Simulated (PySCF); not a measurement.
**C$_{7}$H$_{14}$NOP: full NMR table**

```
Formula                               : C7H14NOP
SMILES                                : CCP1(=N)CCC(=O)CC1
Point group of the computed structure : C1
Carbon signals                        : 5
Proton signals                        : 7
```

Numbering as in the mapped SMILES `[CH3:1][CH2:2][P:3]1(=[NH:4])[CH2:5][CH2:6][C:7](=[O:8])[CH2:9][CH2:10]1`. Hydrogens are named by the atom that carries them.

[PySCF 2.14.0 with density-fitted response routines: shieldings: GIAO PBE0/pcSseg-1; geometry from GFN2-xTB; averaged over atoms made equivalent by symmetry, fast rotation or ring inversion; no solvent model; non-relativistic; single conformer]

References, each an isolated molecule treated in the same way: TMS for 1H (31.72 ppm) and 13C (186.93 ppm); 31P (318.38 ppm) against H3PO4; NH3 for 15N (267.73 ppm); H2O for 17O (336.08 ppm).

| carbon | δC, type | δH (multiplicity) | HMBC from (2–3 bonds) | span of the C tensor (ppm) |
| --- | --- | --- | --- | --- |
| C1 | 7.9, CH3 | 1.29 (m) | H(C2) | 14 |
| C2 | 31.4, CH2 | 1.42 (m) | Hb(C5)/Hb(C10), Ha(C5)/Ha(C10), H(C1) | 32 |
| C5/C10 | 34.9, CH2 | Ha(C5) 1.59 (m); Hb(C5) 2.06 (m) | Ha(C6)/Ha(C9), Hb(C6)/Hb(C9), Hb(C5)/Hb(C10), Ha(C5)/Ha(C10), H(C2) | 33 |
| C6/C9 | 39.8, CH2 | Ha(C6) 3.62 (m); Hb(C6) 2.35 (m) | Ha(C6)/Ha(C9), Hb(C6)/Hb(C9), Hb(C5)/Hb(C10), Ha(C5)/Ha(C10) | 51 |
| C7 | 215.9, C | – | Ha(C6)/Ha(C9), Hb(C6)/Hb(C9), Hb(C5)/Hb(C10), Ha(C5)/Ha(C10) | 217 |

Other nuclei:
| atoms | nucleus | environment | δ (ppm) | σ (ppm) |
| --- | --- | --- | --- | --- |
| H(N4) | 1H | hydrogen on a nitrogen bonded to P | -0.68 | 32.39 |
| P3 | 31P | phosphorus bonded to 3 C, N, in a 6-membered ring | -7.2 | 325.6 |
| N4 | 15N | nitrogen bonded to P, H | 21.2 | 246.5 |
| O8 | 17O | ketone oxygen | 686.1 | -350.1 |

δC 215.9: ketone carbonyl carbon; low-lying n→π* states of the double bond to the heteroatom give a large paramagnetic term (-278 ppm). δC 39.8: sp3 CH2 α to a carbonyl; the adjacent C=O deshields it moderately. δC 7.9: methyl carbon; saturated and bonded to C and H only. δH 2.06, 1.59, 1.42: hydrogen on an sp3 CH2 bonded to P. δH -0.68: hydrogen on a nitrogen bonded to P; exchangeable, gas-phase position.

The OH or NH signal is concentration- and solvent-dependent in practice; the value given is the gas-phase one. Splittings by 31P in the carbon and heteronuclear signals aren't shown, as no couplings were computed. Shifts are as computed. Against solution values, carbons near 30 ppm lie about +3 ppm off and those near 130 ppm about +5 ppm. Of 1211 compounds with measured shifts, 218 miss one by over three times the rms of a fit or turn the order of signals round; such compounds aren't used in these exercises. Unscaled 17O shifts of doubly bonded oxygen tend to come out too high, by tens of ppm or more. Experimental scales use liquid or dissolved standards, which lie at an offset from isolated NH3 (liquid NH3: subtract about 20 ppm) and H2O (liquid H2O: subtract about 36 ppm) and H3PO4. No couplings were computed; multiplicities are counted from neighbouring protons, with m where these are inequivalent, close in shift, in a saturated or five-membered ring or joined by F or P, and br s for small geminal =CH2 splittings.

The PBE0/pcSseg-1 NMR shielding run behind this (24 atoms in its input) took 61 s of wall time on one thread of Arm Neoverse V1, with a peak memory of 1.1 GiB. The host was shared, so the time is rough.
